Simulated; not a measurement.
Results at the PBE0-D4/def2-TZVP geometry: HOMO–LUMO gap (PBE0/def2-TZVPP) 6.20 eV; HOMO energy (ωB97M-V/def2-TZVPP) -9.43 eV; size of the dipole moment (B3LYP/def2-TZVPP) 2.18 D.

Each molecule was computed in one conformer, which needn't be the lowest.

(1) Which molecule gave them?
A. `BBC(F)C=C`
B. `[CH3][InH][CH2]Cl`
C. `C=C[SiH2][SnH3]`
D. `ClC[CH2][InH2]`

Results:

(1) D. The others give `BBC(F)C=C`: 5.97, -9.91, 2.01; `C=C[SiH2][SnH3]`: 6.65, -9.41, 1.10; `[CH3][InH][CH2]Cl`: 5.74, -9.22, 1.97.

B3LYP here is the variant with VWN-RPA as its local correlation; programs differ in this.

Wall time of a run on species here: PBE0-D4/def2-TZVP vibrational analysis, 2.5 min. It ran on 4 threads of Arm Neoverse V1. Shared host; development build.
